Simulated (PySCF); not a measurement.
I₃In, triplet, geometry from GFN2-xTB (such geometries of metal compounds can be far from the true shape) (a higher spin typed on purpose: for a closed-shell molecule this is an excited state) (all electrons, no relativity); B3LYP/3-21G (PySCF).

Starting point, a job that works:

Input for PySCF:
```python
from pyscf import gto, scf, dft

mol = gto.M(
    atom='''
In
I  1 2.919262
I  1 2.919262 2 103.733708
I  1 2.919262 3 103.733708 2 108.138802
''',
    basis='3-21g',
    spin=2,
    verbose=5,
)

mf = dft.UKS(mol)
mf.xc = 'b3lyp'
mf.kernel()
```

It converges to -26387.37017 Eh.

Edit:
```diff
     basis='3-21g',
-    spin=2,
 )
```

Problem. Predict the outcome of the edited job.

Solution. spin was left out for an open shell. The run ends without an error, but with the wrong result: -26387.41020 Eh against -26387.37017 Eh for the correct input (-25.12 kcal/mol). Signs: electrons (alpha, beta) 104, 104 in place of 105, 103; <S^2> 0.00 in place of 2.00.

Edit:
```diff
 mf = dft.UKS(mol)
-mf.xc = 'b3lyp'
+mf.functional = 'b3lyp'
 mf.kernel()
```

Problem. Predict the outcome of the edited job.

Solution. The functional was set on a name that is no attribute, so the default LDA ran. The run doesn't converge: `SCF not converged.`.

Edit:
```diff
     spin=2,
+    max_memory=4,
 )
```

Problem. Predict the outcome of the edited job.

Solution. max_memory was typed in GB, but PySCF reads MB. The program accepts it and gives the same energy as the correct input, -26387.37017 Eh, so here the slip does no harm.

Edit:
```diff
 I  1 2.919262 2 103.733708
-I  1 2.919262 3 103.733708 2 108.138802
+I  1 2.919262 1 103.733708 2 108.138802
 ''',
```

Problem. What happens when this is run?

Solution. Row 4 names one atom for both the bond and the angle. The program stops before any SCF cycle: `numpy.linalg.LinAlgError: A singular matrix detected: slice(s) [0] are singular.`.
